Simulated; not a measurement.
`C=N[SiH](N)[SiH3]` + `O/C=C/[SiH2]O` → `O[SiH2]/C=C/[SiH3]` + `C=N[SiH](N)O`  (redistribution)

Program: an electronic-structure code. Geometries: PBE0-D4/def2-TZVP. ΔE: electronic, gas phase. CBS: MP2 limit from def2 TZ/QZ plus the TZ coupled-cluster correction, frozen cores. Double bonds are as drawn, so ΔE can hold a change between cis and trans. Functionals use def2-TZVPP. B3LYP here is the variant with VWN-RPA as its local correlation; programs differ in this. Each species was taken in one conformer, which may not be the lowest.

Is it downhill or uphill in electronic energy at CCSD(T)/CBS, and by how much? (Best estimate.)

The program gave: Downhill: ΔE = -167.9 kJ/mol.

What do these levels give: B3LYP-D4, B2PLYP, SCS-MP2/def2-TZVPP, CCSD/def2-TZVPP, MP2/CBS(def2), CCSD/CBS(def2)? (Estimate.)

The program gave: B3LYP-D4 -154.7, B2PLYP -162.7, SCS-MP2/def2-TZVPP -173.3, CCSD/def2-TZVPP -167.7, MP2/CBS(def2) -176.7, CCSD/CBS(def2) -171.1 kJ/mol.

Largest T1 diagnostic among the species: 0.013.

In def2-TZVPP, CCSD(T) changes the Hartree–Fock value by +13.3 kJ/mol (the triples alone add +3.2 kJ/mol) and MP2 changes it by +4.5 kJ/mol. From PBE to PBE0 (25 % exact exchange), in def2-TZVPP and without D4, ΔE moves by −11.4 kJ/mol.

Wall-clock times of runs on species here (11 to 13 atoms): PBE0-D4/def2-TZVPP single point (4 runs), 2.6 to 4.2 s each; CCSD(T)/def2-TZVPP single point (4 runs), 91 s to 4.3 min each. They ran on 4 threads of Arm Neoverse V1 or Intel Xeon Platinum 8259CL (where recorded). Some hosts were shared, so the times are rough. The program was a development build.
